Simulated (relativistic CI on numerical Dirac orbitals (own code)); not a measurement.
## Sensitivity of the levels of No²⁺ to α and to the nuclear radius

Method of calculation: Dirac-Coulomb-Breit CI, KLI orbitals optimised for each configuration, valence Slater integrals scaled by 0.85, P86 correlation energy added to each configuration, derivatives by finite differences, QED left out (own radial code, finite nucleus).

Configurations in the expansion (outside the closed core [Xe] 4f14 5d10 6s2): 5f¹⁴6p⁶, 5f¹³6p⁶7s, 5f¹³6p⁶6d, 5f¹³6p⁶7p, 5f¹⁴6p⁵6d, 5f¹³6p⁶7d. Double excitations out of closed p, d and f shells are left out; levels of such configurations are missing from the list, as are those of other unlisted configurations, and high levels can miss mixing partners.

With x = (α/α₀)² − 1 an excitation energy changes as ω = ω₀ + qx; K = 2q/ω₀ is the relative enhancement. Terms are leading LS components, so labels can repeat. The field-shift factor is F = δν/δ⟨r²⟩ for the transition from the lowest level.

Lowest level 5f¹⁴6p⁶ ¹S0.

| Level | ω₀ (cm⁻¹) | q (cm⁻¹) | F (GHz/fm²) |
| --- | --- | --- | --- |
| 5f¹³6p⁶7s ³F°4 | 34392.3 | -125700 | 365 |
| 5f¹³6p⁶7s ¹F°3 | 35063.3 | -125000 | 362 |
| 5f¹³6p⁶6d ³P°2 | 42404.1 | -72330 | 99 |
| 5f¹³6p⁶6d ³H°5 | 46711.9 | -72200 | 98.3 |
| 5f¹³6p⁶6d ³D°3 | 49205.1 | -73420 | 108 |
| 5f¹³6p⁶6d ³H°6 | 49516.7 | -71190 | 108 |
| 5f¹³6p⁶6d ³F°4 | 50902.5 | -71970 | 99.5 |
| 5f¹³6p⁶6d ¹D°2 | 51040.4 | -79040 | 155 |
| 5f¹³6p⁶6d ³P°1 | 52280.3 | -67280 | 107 |
| 5f¹³6p⁶7s ³F°2 | 53011.1 | -103800 | 324 |
| 5f¹³6p⁶7s ³F°3 | 53240.9 | -109400 | 360 |
| 5f¹³6p⁶6d ³F°4 | 54101.6 | -71080 | 108 |
| 5f¹³6p⁶6d ¹F°3 | 54655.0 | -71420 | 110 |
| 5f¹³6p⁶6d ³G°5 | 55068.0 | -71170 | 108 |
| 5f¹³6p⁶6d ³P°0 | 63431.6 | -56830 | 116 |
| 5f¹³6p⁶6d ³H°4 | 64471.6 | -58680 | 107 |
| 5f¹³6p⁶6d ¹D°2 | 66659.9 | -58370 | 107 |
| 5f¹³6p⁶6d ³D°1 | 68256.2 | -57510 | 115 |
| 5f¹³6p⁶6d ³H°5 | 69054.4 | -57190 | 116 |
| 5f¹³6p⁶6d ³G°3 | 70369.9 | -58150 | 108 |
| 5f¹³6p⁶6d ³F°2 | 70481.7 | -57210 | 116 |
| 5f¹³6p⁶6d ³F°3 | 72526.4 | -57300 | 117 |
| 5f¹³6p⁶6d ³G°4 | 73298.6 | -57340 | 116 |

Correlation outside the listed configurations is missing or only estimated: errors of thousands of cm⁻¹ between configurations and terms are usual at this charge. Rates and lifetimes follow the computed energies and can be off by large factors. The fine structure of a lone outer electron comes out too small, for d and f at times inverted, and misplaced configurations move strength between like terms.

Q: Which transition from the lowest level has the largest |K|?

A: 5f¹³6p⁶7s ³F°4 at 34392.3 cm⁻¹, K = -7.31.
